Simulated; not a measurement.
Reactions of C$_{2}$H$_{8}$BNO (`COB(C)N`).

Isolated molecules relaxed with PBE0-D4/def2-TZVP; ΔE leaves out vibrations. CCSD(T)/CBS is the MP2 limit (def2-TZVPP, def2-QZVPP) plus CCSD(T) − MP2 in def2-TZVPP, frozen cores. This one scheme is used for every species. Triplets are unrestricted, without spin–orbit coupling. For Ge outer-core shells are correlated without core-valence functions, which leaves a few kJ/mol of doubt a bond. Scalar relativity is left out up to krypton. Each species was taken in one conformer, which may not be the lowest.

(1) Order these by ΔE at CCSD(T)/CBS, lowest first. (Best estimate.)
A. `COB(C)N` + `O[SiH3]` → `COB(N)O[SiH3]` + CH₄
B. `COB(C)N` + `BCC(C)N` → `BB(C)OC` + `CC(N)CN`
C. `COB(C)N` + `N[Si]1(F)CS1` → `COB(N)N` + `C[Si]1(F)CS1`
D. `COB(C)N` + `[NH2][Al]([NH2])[SiH2][SiH3]` → `CB(N)[SiH2][SiH3]` + `C[O][Al]([NH2])[NH2]`
E. `COB(C)N` → `[CH2]` (triplet) + `CB(N)O`
F. `COB(C)N` + `[OH][Ge][F]` → `COB(C)O` + `[NH2][Ge][F]`

Largest T1 diagnostic: 0.015, for `[OH][Ge][F]`.

Results:

(1) A (-29.0 kcal/mol), C (-4.3 kcal/mol), F (-0.3 kcal/mol), D (+4.0 kcal/mol), B (+48.9 kcal/mol), E (+90.6 kcal/mol).

Wall-clock times of runs on species here: CCSD(T)/def2-TZVPP single point (18 runs), 0.55 s to 17 min each. They ran on 2 to 4 threads of various AMD EPYC, Arm Neoverse and Intel Xeon processors (where recorded), plus one NVIDIA H100 GPU for 2 of the runs. Some shared hosts and GPUs; development build.
